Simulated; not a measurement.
`F[CH2][GeH3]`. Charge 0, multiplicity 1.

Z-matrix (Å, degrees):
```
C
Ge 1 1.975
F 1 1.386 2 110.3
H 1 1.094 2 110.7 3 119.8
H 1 1.094 2 110.7 3 -119.8
H 2 1.539 1 108.3 3 179.9
H 2 1.535 1 109.6 3 -60.5
H 2 1.535 1 109.6 3 60.3
```

Problem. List the harmonic frequencies (cm⁻¹, unscaled) at PBE0-D4/def2-TZVP. (Estimate.)

Solution. The calculation gave: 120, 222, 470, 498, 665, 819, 828, 883, 884, 1069, 1252, 1309, 1471, 2151, 2167, 2171, 3054, 3113.

Problem. Is this a minimum?

Solution. Yes, all 18 modes are real.

Problem. Give the ideal-gas thermochemistry at 298.15 K and 1 bar (rigid rotor, harmonic oscillator; point group Cs, symmetry number 1).

Solution. Zero-point energy 138.4 kJ/mol; H(298) − E = 154.0 kJ/mol; entropy 301.6 J/(mol·K), of which translation 167.3, rotation 102.4, vibration 31.9; G(298) − E = 64.1 kJ/mol.

Wall times of runs on this molecule (8 atoms): PBE0-D4/def2-TZVP relaxation, 17 s; PBE0-D4/def2-TZVP vibrational analysis, 85 s. They ran on 2 threads of Arm Neoverse V1. The hosts were shared, and the program was a development build.
